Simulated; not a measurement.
Results of a calculation; reference values are marked as such.
Species: Ge2+. Configuration: [Ar] 3d10 4s2. Level of theory: Dirac Kohn-Sham, Wu-Cohen GGA, spin-unpolarised, spherical densities, point nucleus (a radial shooting solver on a logarithmic mesh with Libxc functionals).

Unscreened Slater integrals over Kohn-Sham orbitals (cm^-1). Large and small components are both included.

integral,value
"F0(4s1/2,4s1/2)",102320
"F0(4s1/2,3d5/2)",129560
"G2(4s1/2,3d5/2)",13212
"F0(4s1/2,3d3/2)",129670
"G2(4s1/2,3d3/2)",13028
"F0(4s1/2,3p3/2)",131190
"G1(4s1/2,3p3/2)",8416.5
"F0(3d5/2,3d5/2)",277000
"F2(3d5/2,3d5/2)",128970
"F4(3d5/2,3d5/2)",80397
"F0(3d5/2,3d3/2)",277950
"F2(3d5/2,3d3/2)",129410
"G2(3d5/2,3d3/2)",129210
"G4(3d5/2,3d3/2)",80555
"F0(3d5/2,3p3/2)",289230
"F2(3d5/2,3p3/2)",136940
"G1(3d5/2,3p3/2)",167790
"G3(3d5/2,3p3/2)",102530
"F0(3d3/2,3d3/2)",278910
"F2(3d3/2,3d3/2)",129850
"F0(3d3/2,3p3/2)",290250
"F2(3d3/2,3p3/2)",137370
"G1(3d3/2,3p3/2)",168120
"G3(3d3/2,3p3/2)",102760
"F0(3p3/2,3p3/2)",304940
"F2(3p3/2,3p3/2)",152230

The run behind this needed 0.1 s on one thread (processor not recorded).
